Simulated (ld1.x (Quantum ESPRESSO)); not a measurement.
Am: PAW pseudisation with PBEsol, scalar-relativistic reference atom.

ld1.x (Quantum ESPRESSO) 7.5 input, shortened:

```
&input
   title='Am', zed=95., rel=1, dft='PBESOL', iswitch=3,
   config='[Rn] 5f7 6d0 7s1.5 7p0.5'
 /
 &inputp
   pseudotype=3, lpaw=.true., tm=.true., lloc=-2, rcloc=4.76,
   nlcc=.true.,
   which_augfun='PSQ', rmatch_augfun_nc=.true.
 /
8
6S  1  0   2.00   0.00  2.15  2.50  0.0
7S  2  0   1.50   0.00  2.15  2.50  0.0
6P  2  1   6.00   0.00  2.55  3.20  0.0
7P  3  1   0.50   0.00  2.55  3.20  0.0
6D  3  2   0.00   0.00  3.55  4.15  0.0
6D  3  2   0.00   0.20  3.55  4.15  0.0
5F  4  3   7.00   0.00  1.35  1.45  0.0
5F  4  3   0.00   0.55  1.35  1.45  0.0
 &test
   configts(1)='5f7 6s2 6p6 6d0 7s1.5 7p0.5'
 /
```

Poles of the logarithmic derivatives, all-electron (AE) and pseudo (PS). s: poles at -0.1, 1.9 (AE) and -0.1, 2.1 (PS) Ry. p: poles at 0.5, 2.8 (AE) and 0.5, 3.0 (PS) Ry. d: poles at -0.0, 1.5, 4.1 (AE) and -0.0, 1.5, 4.5 (PS) Ry. f: poles at 1.2, 3.2 (AE) and 1.2, 3.5 (PS) Ry. Test radius 5.16 bohr.

- Cutoffs needed: 80 Ry and 140 Ry (the cutoffs (Ry, on a coarse ladder) from which the occupation-weighted sum of valence levels, in a spherical-Bessel basis at the reference potential, stays within 10 and 1 mRy of its value at 400 Ry)
- Ghost test: no extra level below or beside the all-electron valence levels (s, p, d, f tested) (spherical-Bessel basis up to 400 Ry, 20 bohr box)
- Configuration tests: test run stopped at test 1 of 7 (negative rho)
- Lowest eigenvalue of the overlap operator: 0.08 (p channel)
- Density cutoff estimated by the generator: 319 Ry

The run behind this took 2.5 s of wall time on one thread (processor not recorded).
